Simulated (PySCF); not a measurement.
C$_{2}$H$_{8}$N$_{2}$, triplet, at the geometry of the source list (a higher spin typed on purpose: for a closed-shell molecule this is an excited state) (in this run its highest filled SCF level lies above zero, so its values depend strongly on the basis, on diffuse functions most of all); HF/6-31G, C-PCM(chloroform) (PySCF). The molecule is ethylenediamine. The SCF converges to an energy above the one it passes at cycle 6, so the solution found is not the lowest UHF triplet at this geometry; no stability analysis was run.

PySCF was given this input:
```python
from pyscf import gto, scf, solvent

mol = gto.M(
    atom='''
N     1.81920000    0.32880000   -0.24680000
C     0.59640000    0.05550000    0.48970000
C    -0.53300000   -0.29160000   -0.47890000
N    -1.74710000   -0.59020000    0.26320000
H     2.57510000    0.54150000    0.39640000
H     1.69300000    1.13770000   -0.85020000
H     0.26930000    0.89670000    1.12620000
H     0.77840000   -0.80250000    1.14040000
H    -0.25250000   -1.18330000   -1.04440000
H    -0.65050000    0.53860000   -1.19900000
H    -2.49040000   -0.86170000   -0.37030000
H    -2.05800000    0.23060000    0.77380000
''',
    basis='6-31g',
    spin=2,
    verbose=4,
)

mf = scf.UHF(mol)
mf = mf.PCM()
mf.with_solvent.method = 'C-PCM'
mf.with_solvent.eps = 4.7113
mf.kernel()
```

It wrote (shortened):

```
PySCF version 2.14.0

[INPUT] verbose = 4
[INPUT] num. atoms = 12
[INPUT] num. electrons = 34
[INPUT] charge = 0
[INPUT] spin (= nelec alpha-beta = 2S) = 2
[INPUT] symmetry False subgroup None
[INPUT] Mole.unit = angstrom
[INPUT] Symbol           X                Y                Z      unit          X                Y                Z       unit  Magmom
[INPUT]  1 N      1.819200000000   0.328800000000  -0.246800000000 AA    3.437789765809   0.621341949757  -0.466384407543 Bohr   0.0
[INPUT]  2 C      0.596400000000   0.055500000000   0.489700000000 AA    1.127032660691   0.104879799913   0.925398883200 Bohr   0.0
[INPUT]  3 C     -0.533000000000  -0.291600000000  -0.478900000000 AA   -1.007224024393  -0.551044137923  -0.904989841054 Bohr   0.0
[INPUT]  4 N     -1.747100000000  -0.590200000000   0.263200000000 AA   -3.301540512228  -1.115316358718   0.497375915986 Bohr   0.0
[INPUT]  5 H      2.575100000000   0.541500000000   0.396400000000 AA    4.866233743367   1.023286696452   0.749087435778 Bohr   0.0
[INPUT]  6 H      1.693000000000   1.137700000000  -0.850200000000 AA    3.199306328889   2.149941411918  -1.606645151105 Bohr   0.0
[INPUT]  7 H      0.269300000000   0.896700000000   1.126200000000 AA    0.508903245345   1.694517415897   2.128209561485 Bohr   0.0
[INPUT]  8 H      0.778400000000  -0.802500000000   1.140400000000 AA    1.470962815361  -1.516505214963   2.155043672454 Bohr   0.0
[INPUT]  9 H     -0.252500000000  -1.183300000000  -1.044400000000 AA   -0.477155846453  -2.236112923198  -1.973629964496 Bohr   0.0
[INPUT] 10 H     -0.650500000000   0.538600000000  -1.199000000000 AA   -1.229266844030   1.017806490691  -2.265781623354 Bohr   0.0
[INPUT] 11 H     -2.490400000000  -0.861700000000  -0.370300000000 AA   -4.706173940617  -1.628377001538  -0.699765583926 Bohr   0.0
[INPUT] 12 H     -2.058000000000   0.230600000000   0.773800000000 AA   -3.889056364355   0.435770844325   1.462270075188 Bohr   0.0

nuclear repulsion = 132.381084536985
number of shells = 36
number of NR pGTOs = 120
number of NR cGTOs = 52
basis = 6-31g
ecp = {}

******** <class 'pyscf.solvent._attach_solvent.PCMUHF'> ********
method = PCMUHF
initial guess = minao
damping factor = 0
level_shift factor = 0
DIIS = <class 'pyscf.scf.diis.CDIIS'>
diis_start_cycle = 1
diis_space = 8
diis_damp = 0
SCF conv_tol = 1e-09
SCF conv_tol_grad = None
SCF max_cycles = 50
direct_scf = True
direct_scf_tol = 1e-13
number electrons alpha = 18  beta = 16
******** <class 'pyscf.solvent.pcm.PCM'> (In testing) ********

WARN: PCM is an experimental feature. It is still in testing.
Features and APIs may be changed in the future.

lebedev_order = 29 (302 grids per sphere)
eps = 4.7113
frozen = False
Set gradient conv threshold to 3.16228e-05
PCM E_diel = -0.00026949674191675
Solvent Energy = -0.00026949674191675
init E= -189.745693250626

PCM E_diel = -0.00580458269160215
Solvent Energy = -0.00580458269160215
cycle= 1 E= -188.791820579147  delta_E= 0.954  |g|= 0.239  |ddm|= 5.77

PCM E_diel = -0.00467775547640754
Solvent Energy = -0.00467775547640754
cycle= 2 E= -188.835166016978  delta_E= -0.0433  |g|= 0.0937  |ddm|= 0.505

PCM E_diel = -0.00463254930776762
Solvent Energy = -0.00463254930776762
cycle= 3 E= -188.841026731035  delta_E= -0.00586  |g|= 0.0346  |ddm|= 0.259

PCM E_diel = -0.00453640449833885
Solvent Energy = -0.00453640449833885
cycle= 4 E= -188.84281470909  delta_E= -0.00179  |g|= 0.0157  |ddm|= 0.122

PCM E_diel = -0.00506561452053861
Solvent Energy = -0.00506561452053861
cycle= 5 E= -188.844167542452  delta_E= -0.00135  |g|= 0.0236  |ddm|= 0.101

PCM E_diel = -0.00512979542567101
Solvent Energy = -0.00512979542567101
cycle= 6 E= -188.844402359788  delta_E= -0.000235  |g|= 0.0245  |ddm|= 0.0159

PCM E_diel = -0.00467667997409276
Solvent Energy = -0.00467667997409276
cycle= 7 E= -188.84333091153  delta_E= 0.00107  |g|= 0.00898  |ddm|= 0.264

PCM E_diel = -0.00539051363453545
Solvent Energy = -0.00539051363453545
cycle= 8 E= -188.843882774319  delta_E= -0.000552  |g|= 0.012  |ddm|= 0.285

PCM E_diel = -0.00540512341726659
Solvent Energy = -0.00540512341726659
cycle= 9 E= -188.843892261832  delta_E= -9.49e-06  |g|= 0.012  |ddm|= 0.00481

PCM E_diel = -0.00413814563029122
Solvent Energy = -0.00413814563029122
cycle= 10 E= -188.843191610825  delta_E= 0.000701  |g|= 0.00512  |ddm|= 0.53

PCM E_diel = -0.00394136539027521
Solvent Energy = -0.00394136539027521
cycle= 11 E= -188.843155272012  delta_E= 3.63e-05  |g|= 0.00154  |ddm|= 0.237

PCM E_diel = -0.00392475495487008
Solvent Energy = -0.00392475495487008
cycle= 12 E= -188.843162880559  delta_E= -7.61e-06  |g|= 0.000698  |ddm|= 0.0523

PCM E_diel = -0.00391236468668717
Solvent Energy = -0.00391236468668717
cycle= 13 E= -188.843165046145  delta_E= -2.17e-06  |g|= 0.000469  |ddm|= 0.0174

PCM E_diel = -0.00390413936373736
Solvent Energy = -0.00390413936373736
cycle= 14 E= -188.843166026897  delta_E= -9.81e-07  |g|= 0.000299  |ddm|= 0.0152

PCM E_diel = -0.00389630363103955
Solvent Energy = -0.00389630363103955
cycle= 15 E= -188.843166455089  delta_E= -4.28e-07  |g|= 0.000207  |ddm|= 0.0125

PCM E_diel = -0.00389014796565006
Solvent Energy = -0.00389014796565006
cycle= 16 E= -188.843166804822  delta_E= -3.5e-07  |g|= 0.00028  |ddm|= 0.0117

PCM E_diel = -0.00388631839366262
Solvent Energy = -0.00388631839366262
cycle= 17 E= -188.843167000855  delta_E= -1.96e-07  |g|= 0.000269  |ddm|= 0.0113

PCM E_diel = -0.00388704538274539
Solvent Energy = -0.00388704538274539
cycle= 18 E= -188.843166867264  delta_E= 1.34e-07  |g|= 0.000215  |ddm|= 0.00317

PCM E_diel = -0.00388408767633098
Solvent Energy = -0.00388408767633098
cycle= 19 E= -188.843166858578  delta_E= 8.69e-09  |g|= 0.000136  |ddm|= 0.00804

PCM E_diel = -0.00387780376367961
Solvent Energy = -0.00387780376367961
cycle= 20 E= -188.843166934622  delta_E= -7.6e-08  |g|= 5.16e-05  |ddm|= 0.00785

PCM E_diel = -0.00387416983398789
Solvent Energy = -0.00387416983398789
cycle= 21 E= -188.843166969646  delta_E= -3.5e-08  |g|= 3.21e-05  |ddm|= 0.00476

PCM E_diel = -0.00387216364070729
Solvent Energy = -0.00387216364070729
cycle= 22 E= -188.843166980498  delta_E= -1.09e-08  |g|= 1.75e-05  |ddm|= 0.00283

PCM E_diel = -0.00387143222507278
Solvent Energy = -0.00387143222507278
cycle= 23 E= -188.843166983067  delta_E= -2.57e-09  |g|= 1.21e-05  |ddm|= 0.00117

PCM E_diel = -0.00387094242238826
Solvent Energy = -0.00387094242238826
cycle= 24 E= -188.843166983264  delta_E= -1.97e-10  |g|= 4.88e-06  |ddm|= 0.000743

PCM E_diel = -0.00387095392760492
Solvent Energy = -0.00387095392760492
Extra cycle  E= -188.843166983309  delta_E= -4.47e-11  |g|= 3.3e-06  |ddm|= 3.48e-05
converged SCF energy = -188.843166983309  <S^2> = 2.0267498  2S+1 = 3.0177805
```
